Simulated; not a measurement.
Values are calculated unless marked as measured or tabulated.
Re, 75 electrons, occupied as [Xe] 4f14 5d5 6s2. Level of theory: scalar-relativistic Kohn-Sham, PBE, spin-unpolarised, spherical densities, finite nucleus; Fermi nuclear charge, rms radius 5.3698 fm (a radial shooting solver on a logarithmic mesh with Libxc functionals).

Radial electron density D(r) = 4 pi r^2 rho(r):

```
   r/bohr * D(r) (the largest magnitude, 139, reaches the edge; | marks zero)
0.0007769 | *
0.0009044 |  *
 0.001053 |   *
 0.001226 |   *
 0.001427 |     *
 0.001675 |      *
 0.001949 |        *
 0.002269 |          *
 0.002642 |            *
 0.003076 |               *
 0.003581 |                  *
 0.004168 |                     *
 0.004853 |                        *
 0.005649 |                            *
 0.006577 |                                *
 0.007718 |                                   *
 0.008985 |                                      *
  0.01046 |                                       *
  0.01218 |                                        *
  0.01418 |                                       *
   0.0165 |                                      *
  0.01921 |                                    *
  0.02237 |                                   *
  0.02604 |                                    *
  0.03031 |                                      *
  0.03529 |                                          *
  0.04141 |                                                *
  0.04821 |                                                    *
  0.05612 |                                                      *
  0.06534 |                                                    *
  0.07606 |                                               *
  0.08855 |                                           *
   0.1031 |                                         *
     0.12 |                                            *
   0.1397 |                                                *
   0.1626 |                                                 *
   0.1909 |                                           *
   0.2222 |                                  *
   0.2587 |                           *
   0.3011 |                         *
   0.3506 |                            *
   0.4081 |                              *
   0.4751 |                            *
   0.5531 |                      *
   0.6439 |               *
   0.7496 |          *
   0.8727 |       *
    1.024 |      *
    1.192 |    *
    1.388 |   *
    1.616 |  *
    1.881 | *
     2.19 |*
    2.549 |*
    2.968 |*
    3.455 *
    4.022 *
     4.72 *
    5.495 *
    6.397 *
    7.447 *
    8.669 *
    10.09 *
```

D(r) has 4 maxima, at r = 0.0122, 0.0557, 0.155, 0.408 bohr, and minima at 0.0235, 0.0998, 0.289 bohr, inside which lie 1.90, 11.03, 29.92 electrons.

The run behind this took 0.17 s on one thread (processor not recorded).
